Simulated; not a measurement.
Results of a calculation; reference values are marked as such.
Species: No LXIII. Configuration: [Kr] 4d4. Level of theory: Dirac Kohn-Sham, PBE, spin-unpolarised, spherical densities, finite nucleus; open shells fill j = l - 1/2 first; Fermi nuclear charge, rms radius 5.9 fm (estimated from 0.836 A^(1/3) + 0.57 fm) (a radial shooting solver on a logarithmic mesh with Libxc functionals).

Normalised radial functions P(r) = r R(r) (large component), r in bohr:

r          3d3/2
0.001952  0.0022
0.002501  0.0037
0.00323   0.0065
0.00414   0.0113
0.005305  0.0199
0.006853  0.0358
0.008781  0.0632
0.01125   0.1110
0.01454   0.1963
0.01863   0.3346
0.02387   0.5549
0.03059   0.8858
0.03951   1.3605
0.05063   1.9265
0.06489   2.5036
0.08382   2.9269
0.1074    2.9601
0.1376    2.5159
0.1778    1.6904
0.2278    0.8686
0.292     0.3142
0.3741    0.0726
0.4833    0.0088
0.6193    0.0005
0.7936    0.0000
1.025     0.0000
1.314     0.0000

3d3/2: eigenvalue -8510.0 eV, 0 radial nodes, <r> = 0.116 bohr, 90 % of the charge inside 0.180 bohr.

Cost: the calculation behind this needed 0.11 s on one thread (processor not recorded).
